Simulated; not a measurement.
`OC(O)C[SiH3]` + `C[CH2][InH2]` → `[SiH3][CH2][InH2]` + `CCC(O)O`  (formal exchange of groups at the Si–C bond)

Isolated molecules relaxed with PBE0-D4/def2-TZVP; ΔE leaves out vibrations. CCSD(T)/CBS adds triple-zeta CCSD(T) − MP2 to the extrapolated MP2 energy (def2 sets, frozen cores). DFT in def2-TZVPP. B3LYP here is the variant with VWN-RPA as its local correlation; programs differ in this. Elements past krypton have def2 core potentials. For In outer-core shells are correlated without core-valence functions, which leaves a few kJ/mol of doubt a bond. One conformer a species, not always the lowest.

`OC(O)C[SiH3]`:

```xyz
13

O     1.509    0.723    0.934
C     0.549    1.057   -0.027
O     0.939    0.637   -1.310
C    -0.806    0.432    0.244
Si   -0.839   -1.435   -0.022
H     1.546   -0.239    0.994
H     0.492    2.151    0.019
H     1.811    1.003   -1.485
H    -1.100    0.661    1.271
H    -1.553    0.882   -0.416
H    -2.009   -2.008    0.696
H     0.388   -2.059    0.556
H    -0.927   -1.806   -1.455
```

`C[CH2][InH2]`:

Cartesian coordinates in Å:
```
C 1.098 -0.472 0.689
C 0.430 0.467 -0.306
In -1.698 0.176 -0.577
H 2.171 -0.272 0.780
H 0.990 -1.520 0.395
H 0.666 -0.380 1.689
H 0.889 0.381 -1.297
H 0.570 1.513 -0.013
H -2.597 1.169 -1.675
H -2.520 -1.063 0.315
```

`[SiH3][CH2][InH2]`:

Cartesian coordinates in Å:
```
Si 1.326 -0.635 -0.264
C -0.232 -0.358 0.715
In -1.549 1.094 -0.194
H 2.239 -1.634 0.361
H 2.082 0.641 -0.409
H 0.999 -1.116 -1.636
H 0.029 -0.005 1.716
H -0.774 -1.303 0.808
H -2.744 0.556 -1.317
H -1.376 2.760 0.221
```

`CCC(O)O`:

```xyz
13

C    -1.060   -0.962   -0.817
C     0.031    0.089   -0.744
C     0.261    0.602    0.661
O     1.230    1.612    0.580
O     0.651   -0.403    1.558
H    -1.185   -1.326   -1.839
H    -0.830   -1.816   -0.178
H    -2.021   -0.556   -0.490
H    -0.211    0.945   -1.378
H     0.984   -0.310   -1.113
H    -0.675    0.991    1.085
H     1.376    1.946    1.470
H     1.450   -0.811    1.206
```

Is it downhill or uphill in electronic energy at CCSD(T)/CBS, and by how much? (Estimate.)

The program gave: Downhill: ΔE = -8.1 kcal/mol.

What do these levels give: PBE-D4, r2SCAN-D4, B3LYP-D4, ωB97X-V, ωB97M-V, B2PLYP, PBE, B3LYP, HF/def2-TZVPP, SCS-MP2/def2-TZVPP, HF/def2-QZVPP, MP2/CBS(def2)? (An estimate is asked.)

The program gave: PBE-D4 -6.7, r2SCAN-D4 -7.6, B3LYP-D4 -7.0, ωB97X-V -7.5, ωB97M-V -7.5, B2PLYP -7.8, PBE -6.9, B3LYP -7.4, HF/def2-TZVPP -9.2, SCS-MP2/def2-TZVPP -8.2, HF/def2-QZVPP -9.3, MP2/CBS(def2) -8.4 kcal/mol.

Largest T1 diagnostic among the species: 0.013.

From PBE to PBE0 (25 % exact exchange), in def2-TZVPP and without D4, ΔE moves by −0.7 kcal/mol. In def2-TZVPP, CCSD(T) changes the Hartree–Fock value by +1.3 kcal/mol (the triples alone add +0.2 kcal/mol) and MP2 changes it by +1.0 kcal/mol.

Wall times of runs on species here (10 to 13 atoms): PBE-D4/def2-TZVPP single point (4 runs), 1.9 to 4.2 s each; r2SCAN-D4/def2-TZVPP single point (4 runs), 3.6 to 8.5 s each; wB97X-V/def2-TZVPP single point (4 runs), 6 to 14 s each; wB97M-V/def2-TZVPP single point (4 runs), 9 to 21 s each; PBE0-D4/def2-TZVP relaxation (4 runs), 20 to 96 s each; CCSD(T)/def2-TZVPP single point (4 runs), 64 s to 4.7 min each. They ran on 2 to 4 threads of Arm Neoverse V1 (where recorded). Some hosts were shared, and the program was a development build.
